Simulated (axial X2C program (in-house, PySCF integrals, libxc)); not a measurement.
**Spin–orbit effects down a group: molecules with Si, PBE0**

Calculated with an axial X2C code built on PySCF integrals, spin-free (one-electron X2C) or two-component (2c: spin–orbit coupling with atomic mean-field Coulomb and Gaunt terms, which also bring small scalar terms), in Dyall basis sets with cores contracted in-house; open shells are unrestricted.

Basis sets: At dyall-cv3z, Br dyall-cv3z, Cl dyall-av3z, I dyall-cv3z, Si dyall-v3z.

```json
{"molecule": "SiCl", "spin-free state": "M_S = 1/2, Λ = 1", "Re (Å)": "2.078", "ωe (cm⁻¹)": "528.1", "De (eV)": "4.33", "2c state": "Ω = 1/2", "Re 2c (Å)": "2.079", "ωe 2c (cm⁻¹)": "528.1", "De 2c (eV)": "4.34"}
{"molecule": "SiBr", "spin-free state": "M_S = 1/2, Λ = 1", "Re (Å)": "2.233", "ωe (cm⁻¹)": "421.3", "De (eV)": "3.82", "2c state": "Ω = 1/2", "Re 2c (Å)": "2.233", "ωe 2c (cm⁻¹)": "421.5", "De 2c (eV)": "3.75"}
{"molecule": "SiI", "spin-free state": "M_S = 1/2, Λ = 1", "Re (Å)": "2.449", "ωe (cm⁻¹)": "361.8", "De (eV)": "3.26", "2c state": "Ω = 1/2", "Re 2c (Å)": "2.449", "ωe 2c (cm⁻¹)": "361.2", "De 2c (eV)": "3.06"}
{"molecule": "SiAt", "spin-free state": "M_S = 1/2, Λ = 1", "Re (Å)": "2.539", "ωe (cm⁻¹)": "334.0", "De (eV)": "2.99", "2c state": "Ω = 1/2", "Re 2c (Å)": "2.556", "ωe 2c (cm⁻¹)": "322.5", "De 2c (eV)": "2.45"}
```

(1) Work out the shifts from the spin-free to the two-component result.

Each entry is the lowest single determinant of a limited PBE0 search at one distance. De goes to single-determinant-based atoms at the same level (for ions the charge split of lowest energy) and is withheld (n/a) where an atom does not fit its ground term or J level. Main or longest-lived isotopes. Some light 2c atoms are not at their ground J level, so De misses part of their lowering (0.04 eV or less). The functionals have no current term, which raises determinants with orbital currents.

Results:

(1) 

```json
{"molecule": "SiCl", "2c state": "Ω = 1/2", "ΔRe (Å)": "0.001", "Δωe (cm⁻¹)": "0.0", "ΔDe (eV)": "0.01"}
{"molecule": "SiBr", "2c state": "Ω = 1/2", "ΔRe (Å)": "0.000", "Δωe (cm⁻¹)": "0.2", "ΔDe (eV)": "-0.07"}
{"molecule": "SiI", "2c state": "Ω = 1/2", "ΔRe (Å)": "0.000", "Δωe (cm⁻¹)": "-0.6", "ΔDe (eV)": "-0.20"}
{"molecule": "SiAt", "2c state": "Ω = 1/2", "ΔRe (Å)": "0.017", "Δωe (cm⁻¹)": "-11.5", "ΔDe (eV)": "-0.54"}
```

Shifts of one unit in the last digit are rounding.

Run times: 8 timed runs behind this (inputs of 2 atoms) took 2.1 to 9.8 s of wall time each (median 5.1 s), on one thread of Arm Neoverse V1 or Intel Xeon at 2.3 GHz (where recorded). Some hosts were shared with other jobs.
